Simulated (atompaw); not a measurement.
lanthanum: PAW (atompaw) pseudisation with PBEsol, scalar-relativistic reference atom.

| Item | Value |
| --- | --- |
| Element | lanthanum |
| Generator | atompaw 4.2.0.5 |
| Type | PAW |
| Functional | PBEsol |
| Relativity | scalar-relativistic |
| Frozen core | [Kr] 4d10 |
| Valence charge | 11 |
| Reference configuration | 4f0 5s2 5p6 5d1 6s0 6p0 (charge +2) |
| Partial waves | 5s (bound); 6s (bound, empty); 5p (bound); 6p (bound, empty); 5d (bound); 5d channel at -0.75 Ry; 4f (bound, empty); 4f channel at -0.9 Ry |
| Local potential | bessel scheme, radius 2.05 bohr |
| Core correction | smooth core density matched at 2.65 bohr |
| Augmentation charge | besselshape compensation charge, radius 2.35 bohr; PAW radius 2.75 bohr; waves and projectors: bloechl |

All-electron outer shells of the reference configuration (PBEsol, scalar-relativistic, ld1.x):

```json
{"shell": "4p", "level (eV)": "-212.49", "outermost node (bohr)": "0.34", "outermost maximum (bohr)": "0.63"}
{"shell": "4d", "level (eV)": "-116.49", "outermost node (bohr)": "0.32", "outermost maximum (bohr)": "0.68"}
{"shell": "5s", "level (eV)": "-51.55", "outermost node (bohr)": "0.77", "outermost maximum (bohr)": "1.41"}
{"shell": "5p", "level (eV)": "-34.92", "outermost node (bohr)": "0.83", "outermost maximum (bohr)": "1.58"}
{"shell": "4f", "level (eV)": "-17.01", "outermost node (bohr)": "–", "outermost maximum (bohr)": "0.75"}
{"shell": "5d", "level (eV)": "-14.66", "outermost node (bohr)": "0.95", "outermost maximum (bohr)": "2.13"}
{"shell": "6s", "level (eV)": "-13.39", "outermost node (bohr)": "1.83", "outermost maximum (bohr)": "3.43"}
{"shell": "6p", "level (eV)": "-9.78", "outermost node (bohr)": "2.13", "outermost maximum (bohr)": "4.13"}
```

(1) Does the generator finish with these settings?

Answers

(1) No. atompaw 4.2.0.5 stopped with "atompaw: The overlap operator has at least one negative eigenvalue!": the overlap operator built from these waves and projectors is not positive definite.

Cost: the atompaw run behind this lasted 8.3 s of wall time on one thread (processor not recorded).
